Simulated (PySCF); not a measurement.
Consider `C=N[SiH2]Cl` (CH4ClNSi). Numbering: `[CH2:1]=[N:2][SiH2:3][Cl:4]`

These are calculated values, M06-2X/def2-TZVP in PySCF (grid level 3) at geometries from PBE0-D3(BJ)/def2-SVP. Zero-point and thermal terms (298.15 K, 1 bar) come from unscaled PBE0-D3(BJ)/def2-SVP harmonic frequencies, with soft modes damped to free rotors in the entropy.

(1) Rank these bonds by dissociation enthalpy, weakest first.
A. N2–Si3
B. Si3–Cl4
C. Si3–H

Not ranked, since the method can't order them against a listed neighbour: C1–H (381 kJ/mol).

(2) For C1–H, what are ΔE (electronic) and ΔG(298 K) of the homolysis?

Answers

(1) A (352 kJ/mol), C (373 kJ/mol), B (462 kJ/mol).

(2) ΔE = 409 and ΔG = 344 kJ/mol, beside ΔH = 381 kJ/mol. The radicals are `[CH]=N[SiH2]Cl` and H•.

Note: spin-orbit coupling is left out of the energies, which matters for open shells on the heavier atoms; the order of Si3–H and C1–H is undecided: the gaps lie inside the method's error (some 10 kJ/mol, one structure a species); radicals beside a multiple bond are drawn in one resonance form, and their spin spreads.

The PySCF run behind this (8 atoms in its input) took 8.2 min (wall time) on one thread of Intel Xeon 6975P-C, with a peak memory of 0.58 GiB. The host was shared, so the time is rough.
